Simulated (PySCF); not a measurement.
Polarisability and C₆ of Po⁺ (polonium, charge +1)

[Xe] 4f14 5d10 6s2 6p3, high-spin 4S determinant. Calculation: PySCF 2.14, in aug-cc-pwCVTZ-PP with ECP60MDF (8s7p6d4f1g, 96 functions); scalar relativity through the core potential. Coupled (time-dependent) response in atomic units; α is the mean over directions.

```csv
method,mean α (bohr³),C₆ (like pair),S(−4)
UHF,25.17,246.0,124.7
PBE,26.03,253.2,145.3
PBE0,25.43,247.1,133.8
```

S(−4) is the Cauchy moment in α(ω) = α(0) + S(−4) ω² + …

α(iu) at UHF:

```
u (hartree)  α(iu) (bohr³)
          0          25.17
     0.0500          24.86
      0.100          23.99
      0.200          21.15
      0.300          17.86
      0.500          12.39
      0.750          8.273
       1.00          5.977
       1.50          3.687
       2.00          2.583
       3.00          1.509
       5.00         0.7005
```

A single London oscillator, α(iu) = α/(1 + u²/ω²), gives C₆ = (3/4) ω α². Matching the computed C₆ needs ω = 4 × 246.0 / (3 × 25.17²) = 0.518 hartree.

For an ion, C₆ is the dispersion term alone; charge-induced terms of lower order in 1/R come first.

Energies and moments cover only the electrons outside the core potential. Spin-orbit coupling, which splits the p, d and f shells strongly at this Z, is absent. Spin-orbit coupling is strong in this species (close to jj coupling), so the high-spin LS determinant is a model state, not a physical level.
